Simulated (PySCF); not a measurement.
Someone meant to run PySCF with CASSCF(2,4)/STO-3G on C2H6BClF2O (SMILES COC.FB(F)Cl), singlet, at a GFN2-xTB geometry.

Input for PySCF:
```python
from pyscf import gto, scf, mcscf
import numpy

mol = gto.Mole()
mol.atom = '''
    B     0.298394    0.572394    0.395835
    F     1.535392    0.986694    0.075678
    F     0.026408    0.643604    1.709326
    Cl   -1.017407    1.200501   -0.687645
    C     0.760831   -1.403053   -1.226378
    O     0.365097   -1.088430    0.108650
    C    -0.830644   -1.764898    0.496577
    H    -0.002008   -1.085863   -1.941776
    H     1.688867   -0.869454   -1.421502
    H     0.926693   -2.478725   -1.296738
    H    -0.662502   -2.840052    0.423748
    H    -1.668832   -1.464841   -0.137247
    H    -1.036370   -1.489078    1.528880
'''
mol.basis = 'sto-3g'
mol.charge = 0
mol.spin = 0
mol.verbose = 4
mol.build()

mf = scf.RHF(mol)
mf.kernel()
mc = mcscf.CASSCF(mf, 4, 3)
mc.fix_spin_(ss=0.0)
mc.kernel()
occ = numpy.linalg.eigvalsh(mc.fcisolver.make_rdm1(mc.ci, mc.ncas, mc.nelecas))[::-1]
ss = mc.fcisolver.spin_square(mc.ci, mc.ncas, mc.nelecas)[0]
print('natural occupations', occ.round(4), ' <S^2>', round(ss, 4))
```

What the program printed (banner, timings and long lists left out):

```
ecp = {}

******** <class 'pyscf.scf.hf.RHF'> ********
method = RHF
initial guess = minao
damping factor = 0
level_shift factor = 0
DIIS = <class 'pyscf.scf.diis.CDIIS'>
diis_start_cycle = 1
diis_space = 8
diis_damp = 0
SCF conv_tol = 1e-09
SCF conv_tol_grad = None
SCF max_cycles = 50
direct_scf = True
direct_scf_tol = 1e-13
Set gradient conv threshold to 3.16228e-05
Initial guess from minao.
init E= -827.986124212839
  HOMO = -0.379092288426568  LUMO = 0.230236532781581  gap/eV = 16.58068
cycle= 1 E= -827.219841571604  delta_E= 0.766  |g|= 0.596  |ddm|= 4.19
  HOMO = -0.338762621388243  LUMO = 0.36892527204008  gap/eV = 19.25717
cycle= 2 E= -827.353098174291  delta_E= -0.133  |g|= 0.144  |ddm|= 1.01
  HOMO = -0.344871729780383  LUMO = 0.420622878911364  gap/eV = 20.83017
cycle= 3 E= -827.360177041814  delta_E= -0.00708  |g|= 0.0335  |ddm|= 0.199
  HOMO = -0.352450789279384  LUMO = 0.418673135275172  gap/eV = 20.98335
cycle= 4 E= -827.360859849621  delta_E= -0.000683  |g|= 0.00533  |ddm|= 0.0813
  HOMO = -0.353160096771741  LUMO = 0.418137266311667  gap/eV = 20.98807
cycle= 5 E= -827.360879683139  delta_E= -1.98e-05  |g|= 0.000758  |ddm|= 0.0147
  HOMO = -0.353292486926846  LUMO = 0.418394163094207  gap/eV = 20.99866
cycle= 6 E= -827.36088001043  delta_E= -3.27e-07  |g|= 0.000142  |ddm|= 0.00186
  HOMO = -0.353297677383095  LUMO = 0.418325062646372  gap/eV = 20.99692
cycle= 7 E= -827.360880020117  delta_E= -9.69e-09  |g|= 3.83e-05  |ddm|= 0.000289
  HOMO = -0.35329811564077  LUMO = 0.41832945176034  gap/eV = 20.99706
cycle= 8 E= -827.360880021006  delta_E= -8.89e-10  |g|= 9.49e-06  |ddm|= 9.24e-05
  HOMO = -0.353298496543198  LUMO = 0.418330373929784  gap/eV = 20.99709
Extra cycle  E= -827.360880021057  delta_E= -5.14e-11  |g|= 3.73e-06  |ddm|= 1.81e-05
converged SCF energy = -827.360880021057
Traceback (most recent call last):
  File "input.py", line 30, in <module>
  File "site-packages/pyscf/mcscf/mc1step.py", line 870, in kernel
  File "site-packages/pyscf/mcscf/casci.py", line 875, in check_sanity
  File "site-packages/pyscf/mcscf/casci.py", line 825, in ncore
AssertionError
```

Task: Why isn't this the intended calculation, and what should change?

Result: The active electrons leave an odd number for the core. The run stops with an error: `AssertionError`. Mend: 2 active electrons.
```diff
 mf.kernel()
-mc = mcscf.CASSCF(mf, 4, 3)
+mc = mcscf.CASSCF(mf, 4, 2)
 mc.fix_spin_(ss=0.0)
```
The mended run converges to -827.37413 Eh.
